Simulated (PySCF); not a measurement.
`C=N/C=C(\C)CC`, C₆H₁₁N

Geometry:
| atom | x (Å) | y (Å) | z (Å) |
| --- | --- | --- | --- |
| C1 | 3.286 | -0.180 | -0.336 |
| N2 | 2.159 | 0.383 | -0.309 |
| C3 | 1.072 | -0.258 | 0.239 |
| C4 | -0.137 | 0.319 | 0.264 |
| C5 | -0.369 | 1.686 | -0.289 |
| C6 | -1.328 | -0.399 | 0.826 |
| C7 | -2.158 | -1.047 | -0.286 |
| H8 | 3.485 | -1.183 | 0.058 |
| H9 | 4.118 | 0.351 | -0.775 |
| H10 | 1.217 | -1.258 | 0.657 |
| H11 | -1.159 | 1.663 | -1.039 |
| H12 | -0.689 | 2.360 | 0.505 |
| H13 | 0.544 | 2.065 | -0.736 |
| H14 | -1.957 | 0.308 | 1.372 |
| H15 | -1.002 | -1.176 | 1.520 |
| H16 | -2.532 | -0.295 | -0.976 |
| H17 | -3.008 | -1.577 | 0.139 |
| H18 | -1.550 | -1.755 | -0.845 |

Level of theory: GIAO B3LYP/pcSseg-1 magnetisability, rotational g tensor and spin-rotation constants, non-relativistic, gas phase in PySCF. Geometry: GFN2-xTB.

(1) What are the magnetisability and the molar susceptibility?

(2) Split it along the inertial axes a, b, c into diamagnetic and paramagnetic parts about the centre of mass, with the quadrupole moment.

(3) And the rotational g tensor?

Results:

(1) Isotropic -1063 × 10⁻³⁰ J/T², or -64.0 × 10⁻⁶ cm³/mol; principal values -1315, -957, -917 × 10⁻³⁰ J/T², anisotropy 380 × 10⁻³⁰ J/T² (root of half the summed squared differences of the principal values). The susceptibility is in cgs units.

(2) 
| axis | χ (10⁻⁶ cm³/mol) | diamagnetic (10⁻⁶ cm³/mol) | paramagnetic (10⁻⁶ cm³/mol) | summed x² of all electrons (Å²) | quadrupole Θ (D Å) |
| --- | --- | --- | --- | --- | --- |
| a | -56.7 | -346.1 | 289.4 | 206.6 | +4.33 |
| b | -58.6 | -976.9 | 918.3 | 57.9 | -0.31 |
| c | -76.8 | -1122.3 | 1045.5 | 23.7 | -4.02 |

Anisotropies 2χaa − χbb − χcc = +21.9 and 2χbb − χaa − χcc = +16.3 × 10⁻⁶ cm³/mol. Θ is traceless in Buckingham's convention.

(3) 
| axis | rotational constant (GHz) | g | nuclear part | electronic part |
| --- | --- | --- | --- | --- |
| a | 5.3649 | -0.0588 | 0.6705 | -0.7293 |
| b | 1.4121 | -0.0124 | 0.5968 | -0.6092 |
| c | 1.2252 | +0.0009 | 0.6027 | -0.6018 |

Asymmetric top; isotopes 12C, 1H, 14N; no vibrational averaging.

The PySCF run behind this (18 atoms in its input) took 25 s of wall time on one thread of Arm Neoverse V1, with a peak memory of 0.79 GiB. The host was shared with other jobs, which can slow a run.
